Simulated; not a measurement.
The numbers below are computed, except where a source is named.
Kinetic energies: the exact non-interacting value of the Kohn-Sham orbitals and orbital-free approximations, as 100 (|E| - |E exact|)/|E exact|, negative where the magnitude is too small. Species: Ga2+ [Ar] 3d10 4s1; Tl+ [Hg]; Re2+ [Xe] 4f14 5d5; Mg+ [Ne] 3s1. Level of theory: non-relativistic Kohn-Sham, r2SCAN, spin-polarised, spherical densities, point nucleus; meta-GGA in the generalised Kohn-Sham scheme (a radial shooting solver on a logarithmic mesh with Libxc functionals). Every spin shell is full or empty, so the densities are truly spherical. Functionals are evaluated on that one density, not self-consistently.

| functional | Ga2+ | Tl+ | Re2+ | Mg+ |
|---|---|---|---|---|
| exact (hartree) | 1922.62 | 18961.5 | 15784.0 | 199.440 |
| Thomas-Fermi | -6.24 | -4.59 | -4.74 | -7.88 |
| von Weizsacker | -51.14 | -64.73 | -63.78 | -33.56 |
| TF + vW | +42.62 | +30.68 | +31.48 | +58.56 |
| APBEK | +0.03 | +0.05 | +0.02 | +0.26 |
| revAPBEK | +0.27 | +0.19 | +0.17 | +0.68 |
| Perdew 92 | -0.80 | -0.66 | -0.71 | -0.48 |
| Thakkar | -0.51 | -0.77 | -0.78 | +0.01 |
| Pearson | -1.23 | -0.83 | -0.88 | -1.96 |
| LKT | +23.13 | +15.85 | +16.31 | +34.33 |
| PG1 | +18.33 | +12.36 | +12.72 | +28.10 |

Cost: 4 timed runs behind this took 0.11 to 0.26 s of wall time each, on one thread (processor not recorded).
